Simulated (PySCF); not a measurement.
C₄H₅NSi, SMILES N#CC1=CC[SiH2]1.

The structure is a stationary point at ωB97X-D3(BJ)/def2-SVP. The structure was generated by enumeration, and PubChem lists no compound with its InChIKey, so it may never have been made.

Two levels are set side by side: TDDFT-PBE/def2-SVPD (PySCF) and TDDFT-PBE0/def2-SVPD (PySCF). Vertical, same geometry. The lowest singlet is HOMO−1→LUMO 99 % with PBE and HOMO−1→LUMO 97 % with the other functional; states are paired by order. Differences are taken from unrounded values.

| quantity | TDDFT-PBE |
|---|---|
| lowest singlet excitation (eV) | 5.08 |
| lowest triplet excitation (TDA) (eV) | 3.66 |
| first bright state (f over 0.05) (eV) | 5.61 |
| its oscillator strength | 0.16 |

These are the TDDFT-PBE values. What does TDDFT-PBE0 give? (An estimate is asked for; the answer gives what the named calculation found.)


```csv
quantity,TDDFT-PBE0,TDDFT-PBE minus TDDFT-PBE0
lowest singlet excitation (eV),5.52,-0.44
lowest triplet excitation (TDA) (eV),3.63,0.02
first bright state (f over 0.05) (eV),5.92,-0.31
its oscillator strength,0.19,-0.03
```

Functionals without exact exchange tend to place singlet excitations lower, as here. Differences between two approximate levels are no errors against the true value.

Rough cost on one machine, each run with all the roots and properties that it gave: TDDFT-PBE0 against TDDFT-PBE about 4 times.
